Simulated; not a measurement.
Values are calculated unless marked as measured or tabulated.
Question: These are the eigenvalues of the occupied orbitals of an atom or ion with whole-number occupations (hartree). Code: a radial shooting solver on a logarithmic mesh with Libxc functionals. Model: Dirac Kohn-Sham, PBE, spin-unpolarised, spherical densities, point nucleus.

1s1/2: -6011.058
2s1/2: -1444.098
2p1/2: -1412.411
2p3/2: -1154.512
3s1/2: -582.2112
3p1/2: -571.0959
3p3/2: -499.5370

Which element is it, and in what charge state? The configuration may be excited. Open shells, if any, are shared by 2j + 1.

Answer: Z = 103, lawrencium, charge +90: Lr90+ in [Ne] 3s2 3p1. The list shows which subshells hold electrons but not how many an open one holds; the 1s level, -6011.1 hartree, gives Z - s = 109.6 by -(Z - s)^2/2, which with screening and relativity narrows Z to a few neighbours, and the depths of the outer levels then fix element, charge and occupations together.

The run behind this took 0.08 s on one thread (processor not recorded).
